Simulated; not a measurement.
The californium ion Cf2+, configuration [Xe] 4f14 5d10 5f10 6s1 6p6 6f1 (not the ground configuration). Method: Dirac Kohn-Sham, PBE, spin-unpolarised, spherical densities, point nucleus; open shells fill j = l - 1/2 first; computed with a radial shooting solver on a logarithmic mesh with Libxc functionals.

Normalised radial functions P(r) = r R(r) (large component), r in bohr:

```
   r/bohr * 6f7/2 (the largest magnitude, 0.456, reaches the edge; | marks zero)
 0.002302                             *
 0.002701                             *
 0.003195                             *
  0.00378                             *
 0.004471                             *
 0.005289                             *
 0.006257                             *
 0.007342                             *
 0.008686                             *
  0.01027                             *
  0.01215                             *
  0.01438                             *
  0.01701                             *
  0.02012                             *
  0.02361                             *
  0.02793                             *
  0.03304                             *
  0.03908                             *
  0.04623                             *
  0.05469                             *
  0.06418                             |*
  0.07592                             |*
  0.08981                             |*
   0.1062                             | *
   0.1257                             |  *
   0.1487                             |  *
   0.1745                             |   *
   0.2064                             |   *
   0.2441                             |   *
   0.2888                             |  *
   0.3416                             | *
   0.4041                            *|
   0.4742                          *  |
    0.561                        *    |
   0.6636                      *      |
    0.785                     *       |
   0.9286                      *      |
    1.098                       *     |
    1.299                         *   |
    1.525                            *|
    1.804                             |  *
    2.134                             |      *
    2.524                             |          *
    2.986                             |               *
    3.532                             |                    *
    4.145                             |                       *
    4.903                             |                          *
      5.8                             |                          *
    6.861                             |                      *
    8.117                             |                *
    9.601                             |          *
    11.27                             |     *
    13.33                             | *
    15.77                             |*
    18.65                             *
```

6f7/2 (empty): eigenvalue -6.193 eV, 2 radial nodes at r = 0.385, 1.59 bohr, <r> = 5.86 bohr, 90 % of the charge inside 8.47 bohr.

Run time: the calculation behind this took 0.24 s of wall time on one thread (processor not recorded).
